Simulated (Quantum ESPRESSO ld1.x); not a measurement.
Species: No93+. Configuration: [He] 2s2 2p5 (the NIST ground configuration). All-electron calculation, Dirac Kohn-Sham, BLYP, spin-unpolarised, spherical densities, point nucleus; open shells fill j = l - 1/2 first. Program: ld1.x of Quantum ESPRESSO 7.5.

Radial electron density D(r) = 4 pi r^2 rho(r):

```
   r/bohr * D(r) (the largest magnitude, 160, reaches the edge; | marks zero)
0.0006776 |        *
0.0007519 |         *
 0.000841 |          *
0.0009331 |            *
 0.001035 |             *
 0.001158 |               *
 0.001285 |                 *
 0.001426 |                   *
 0.001595 |                      *
  0.00177 |                        *
 0.001979 |                           *
 0.002196 |                              *
 0.002437 |                                 *
 0.002726 |                                    *
 0.003025 |                                       *
 0.003356 |                                          *
 0.003754 |                                             *
 0.004165 |                                               *
 0.004622 |                                                  *
  0.00517 |                                                    *
 0.005736 |                                                     *
 0.006365 |                                                      *
 0.007119 |                                                      *
 0.007899 |                                                     *
 0.008765 |                                                    *
 0.009804 |                                                  *
  0.01088 |                                                *
  0.01207 |                                              *
   0.0135 |                                           *
  0.01498 |                                         *
  0.01676 |                                        *
  0.01859 |                                       *
  0.02063 |                                        *
  0.02308 |                                         *
   0.0256 |                                           *
  0.02841 |                                              *
  0.03178 |                                                *
  0.03526 |                                                *
  0.03913 |                                               *
  0.04376 |                                            *
  0.04856 |                                        *
  0.05388 |                                  *
  0.06027 |                          *
  0.06687 |                   *
   0.0742 |             *
    0.083 |        *
  0.09209 |    *
   0.1022 |  *
   0.1143 |*
   0.1268 |*
   0.1419 *
   0.1574 *
   0.1746 *
   0.1953 *
   0.2168 *
   0.2405 *
```

D(r) has 2 maxima, at r = 0.00684, 0.0353 bohr, and minima at 0.0184 bohr, inside which lie 2.32 electrons.

Run time: the calculation behind this needed 1.2 s (wall time) on one thread (processor not recorded).
